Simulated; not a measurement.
Trial structure: [CdH3]−, start shape: T-shaped.

```xyz
4

Cd    -0.4333     0.0000     0.0000
H     -0.4333     0.0000     1.7334
H     -0.4333     0.0000    -1.7334
H      1.3000     0.0000     0.0000
```
Charge -1, spin multiplicity 1.

What does the optimisation end at, by CCSD(T)/def2-TZVPD with def2 ECPs, restricted, no frozen orbitals?

After 6 energy evaluations the energy has fallen by 21.1 kcal/mol and the intended bonds are there, in a shape that is trigonal planar. The end point (D3h): minimum.

Final geometry:
```xyz
4

Cd    -0.0001     0.0000     0.0000
H     -0.8946     0.0000     1.5496
H     -0.8946     0.0000    -1.5496
H      1.7893     0.0000     0.0000
```

Frozen orbitals beyond the core potentials: 0. Bonds are judged by distance (1.2 times the sum of covalent radii, 1.32 for bridging hydrogen, 1.5 where pieces are held stiffly; atoms across a flat four-ring of two O, N, S or halogen bridges, and doubly bridged s-block atoms, are not joined).
